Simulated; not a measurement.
An input meant for BH₂Br (charge 0, singlet; atoms displaced at random, 0.03 Å in each coordinate; with a point charge).

```yaml
crystal:
  periodic: [false, false, false]
  atoms:
    - {symbol: B, position_ang: [0.088558, 0.149664, -0.051144]}
    - {symbol: H, position_ang: [1.302689, 0.011577, 0.041634]}
    - {symbol: H, position_ang: [-0.519868, 1.201053, -0.042082]}
    - {symbol: Br, position_ang: [-0.857945, -1.435570, 0.031251]}
basis:
  gaussian: {orbitals: pcseg-2, point_charges: [{charge: 2.00, position_ang: [5.652, 0.694, 0.013]}]}
magnetization: {spin_polarized: true, initial_magnetization: 8}
hamiltonian: {xc: {name: HF}}
correlation: {method: rpa}
scf: {omitted_lower_state_checks: [starts]}
```

```sh
$ dft run in.yaml --threads 4 --pin off --events-out ev --progress --plain --max-ram 3916MiB
```

Shortened log:

```
Functional definition: HF
614 factors; integrals over basis functions are off by at most 1.2e-3 eV
mean field evaluation 1: about -70663.1041 eV, gradient 2.8e1 eV
mean field evaluation 2: about -70663.1969 eV, gradient 2.8e1 eV
mean field evaluation 4: about -70672.2970 eV, gradient 5.7e0 eV
mean field evaluation 8: about -70673.3344 eV, gradient 2.8e-1 eV
mean field evaluation 16: about -70673.3452 eV, gradient 2.9e-6 eV
a density is far from that of the atoms, so the factors are made again for it
661 factors; integrals over basis functions are off by at most 1.1e-3 eV
mean field evaluation 32: about -70673.3255 eV, gradient 5.8e-1 eV
mean field -70673.34736720 eV, -2597.1976116292 hartree, gradient 1.9e-6 eV, S^2 20.008138; 1 other end points of the search recorded, 0 dependent functions left out
10 core orbitals not correlated: weight in the atoms' cores, before any rotation towards them, 1.000 or more for the frozen orbitals, at most 0.000 for the correlated occupied ones
reference -70673.34736720 eV, -2597.1976116292 hartree; 15, 7 occupied and 76, 84 virtual orbitals, 661 factors
Total energy: -70681.77960183 eV, -2597.5074905364 hartree
Checks for a lower state left out: starts
```

(1) Something in this input is off. What?

## Answers

(1) The spin is set far too high (8 unpaired electrons typed, 0 in the singlet as meant). The calculation finished and met its thresholds. The result belongs to that input, not to the species as meant.

Time and hardware: the run behind this (4 atoms in its input) took 2.4 s (wall time) on 4 threads of Intel Xeon at 2.7 GHz. The host was shared, so the time is rough. The program was a development build.
